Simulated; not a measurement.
`BN([SiH3])[SiH2]F` + `[CH3][SbH][SH]` → `[CH3][Sb]([SiH3])[SH]` + `BN[SiH2]F`  (formal exchange of groups at the Si–N bond)

Gas-phase electronic energies from the program, PBE0-D4/def2-TZVP geometries. CBS: MP2 limit from def2 TZ/QZ plus the TZ coupled-cluster correction, frozen cores. DFT in def2-TZVPP. B3LYP here is the variant with VWN-RPA as its local correlation; programs differ in this. def2 core potentials past Kr. For Sb outer-core shells are correlated without core-valence functions, which leaves a few kJ/mol of doubt a bond. Each species was taken in one conformer, which may not be the lowest.

```
 level  ΔE (kJ/mol)
PBE-D4        -12.6
 B3LYP          1.2
```

**Question.** What does CCSD(T)/CBS give? (Estimate.)

**Answer.** Computed: +1.8 kJ/mol. The listed levels differ from it by -14.4, -0.6 kJ/mol.

Largest T1 diagnostic among the species: 0.013.

From PBE to PBE0 (25 % exact exchange), in def2-TZVPP and without D4, ΔE moves by +5.3 kJ/mol. In def2-TZVPP, CCSD(T) changes the Hartree–Fock value by −10.9 kJ/mol (the triples alone add −2.2 kJ/mol) and MP2 changes it by −12.8 kJ/mol.

CCSD(T)/CBS has its own doubt, a few kJ/mol and more with outer-core shells, so smaller differences from it don't rank the levels.

Wall times of runs on species here (8 to 12 atoms): PBE-D4/def2-TZVPP single point (4 runs), 2.2 to 3.2 s each; CCSD(T)/def2-TZVPP single point (4 runs), 65 s to 3.8 min each. They ran on 2 to 4 threads of various Arm Neoverse and Intel Xeon processors. The hosts were shared with other jobs. The program was a development build.
